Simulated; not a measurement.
All-electron atom: the silicon ion Si2+ in [Ne] 3s2.

Method: Dirac Kohn-Sham, PBE, spin-unpolarised, spherical densities, finite nucleus; Fermi nuclear charge, rms radius 3.1224 fm; computed with a radial shooting solver on a logarithmic mesh with Libxc functionals.

Energy parts (hartree):
part                      energy
total                 -288.96485
kinetic                289.85061
electron-nucleus      -680.93207
Hartree                122.26008
exchange-correlation   -20.14347

Orbitals (lengths in bohr, moments of r in powers of bohr; <r^-3> diverges for s and p1/2; r(max) is where P^2 peaks):
orbital	occ.	eigenvalue (hartree)	<1/r>	r(max)	<r^-3>	<r>
1s1/2	2	-66.43198	13.64	0.07261	-	0.1113
2s1/2	2	-5.90895	2.585	0.4542	-	0.5671
2p1/2	2	-4.31179	2.474	0.3863	-	0.5347
2p3/2	4	-4.28790	2.461	0.3880	48.12	0.5369
3s1/2	2	-1.04865	0.6979	1.695	-	1.951

The highest occupied level is 3s1/2 at -28.535 eV. The electron density at the nucleus is 1912 e/bohr^3. The density falls to 0.001 e/bohr^3 at r = 3.43 bohr. Summed over all electrons, <r^2> = 11.70 bohr^2, which gives a Langevin (diamagnetic) susceptibility term of -9.27 x 10^-6 cm^3/mol. For comparison, the ionisation energy in NIST's Atomic Spectra Database is 33.493 eV (measured). In exact Kohn-Sham theory the highest level is minus the ionisation energy, but local and semilocal functionals leave it too shallow, through self-interaction and a potential that decays too fast; potentials with the right tail come closer.

The run behind this needed 0.04 s of wall time on one thread (processor not recorded).
